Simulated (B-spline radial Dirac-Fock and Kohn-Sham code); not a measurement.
# Ionisation energies of plutonium ions, computed and tabulated

Method: Dirac-Fock energy differences between relaxed states, corrected for Breit and QED terms. Computed with a B-spline atomic structure program. Each value is the difference of the configuration-average energies of two neighbouring ions in their tabulated ground configurations. Electron correlation is not included. NIST's values refer to the lowest levels; many for high charge states are themselves semi-empirical or theoretical. Where a p, d or f shell is open in either ion the computed value averages over both j values and all terms, while the table refers to the lowest levels; that difference holds spin-orbit splitting (largest in heavy or highly charged ions), term energies where several electrons share open shells, and correlation, and it can reach 10 % or more.

| ion | configuration | computed (eV) | NIST (eV) | kind | NIST − computed (eV) |
| --- | --- | --- | --- | --- | --- |
| Pu²⁰⁺ | [Xe] 4f14 5d6 | 507.8 | 503 ± 4 | theoretical | -4.82 |
| Pu²¹⁺ | [Xe] 4f14 5d5 | 537.4 | 532 ± 4 | theoretical | -5.43 |
| Pu²²⁺ | [Xe] 4f14 5d4 | 567.5 | 575 ± 4 | theoretical | +7.53 |
| Pu²³⁺ | [Xe] 4f14 5d3 | 597.9 | 605 ± 4 | theoretical | +7.08 |
| Pu²⁴⁺ | [Xe] 4f14 5d2 | 628.8 | 637 ± 4 | theoretical | +8.22 |
| Pu²⁵⁺ | [Xe] 4f14 5d1 | 660.0 | 668 ± 4 | theoretical | +7.96 |
| Pu²⁶⁺ | [Xe] 4f14 | 833.6 | 820 ± 40 | theoretical | -13.58 |
| Pu²⁷⁺ | [Kr] 4d10 4f14 5s2 5p5 | 867.8 | 850 ± 40 | theoretical | -17.81 |
| Pu²⁸⁺ | [Kr] 4d10 4f14 5s2 5p4 | 902.4 | 890 ± 40 | theoretical | -12.37 |
| Pu²⁹⁺ | [Kr] 4d10 4f14 5s2 5p3 | 937.3 | 930 ± 50 | theoretical | -7.27 |
| Pu³⁰⁺ | [Kr] 4d10 4f14 5s2 5p2 | 972.5 | 1030 ± 50 | theoretical | +57.50 |
| Pu³¹⁺ | [Kr] 4d10 4f14 5s2 5p1 | 1008.1 | 1070 ± 50 | theoretical | +61.95 |

Problem. Where in this range is the largest relative jump, and why?

Solution. From Pu²⁵⁺ (660.0 eV) to Pu²⁶⁺ (833.6 eV), a factor of 1.26. The configuration goes from [Xe] 4f14 5d1 to [Xe] 4f14, so the next electron comes out of a deeper subshell.
